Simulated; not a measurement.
All-electron atom: Cl+ in [Ne] 3s2 3p4 (the NIST ground configuration).

Calculated with a radial shooting solver on a logarithmic mesh with Libxc functionals: scalar-relativistic Kohn-Sham, PBEsol, spin-polarised, spherical densities, point nucleus; open shells are filled with parallel spins first.

Energy parts (eV):
total: -12524.588
kinetic: 12579.649
electron-nucleus: -29701.775
Hartree: 5333.373
exchange-correlation: -735.835

Orbitals (lengths in bohr, moments of r in powers of bohr; r(90%) holds 90 % of the orbital's charge):
orbital	occ.	eigenvalue (eV)	r(90%)	<r^2>
1s up	1	-2759.902	0.163	0.01116
1s down	1	-2759.533	0.163	0.01116
2s up	1	-265.0166	0.696	0.2351
2s down	1	-264.6631	0.695	0.2348
2p up	3	-204.3405	0.676	0.2067
2p down	3	-203.8524	0.676	0.2063
3s up	1	-32.9254	2.23	2.549
3s down	1	-30.7045	2.26	2.593
3p up	3	-20.2348	2.62	3.371
3p down	1	-18.1615	2.69	3.527

The highest occupied level is 3p down at -18.161 eV. Summed over all electrons, <r^2> = 20.51 bohr^2, which gives a Langevin (diamagnetic) susceptibility term of -16.2 x 10^-6 cm^3/mol. Spin moment in Bohr magnetons: 2. For comparison, the ionisation energy in NIST's Atomic Spectra Database is 23.814 eV (measured). In exact Kohn-Sham theory the highest level is minus the ionisation energy, but local and semilocal functionals leave it too shallow, through self-interaction and a potential that decays too fast; potentials with the right tail come closer.

Timing: the calculation behind this took 0.15 s on one thread (processor not recorded).
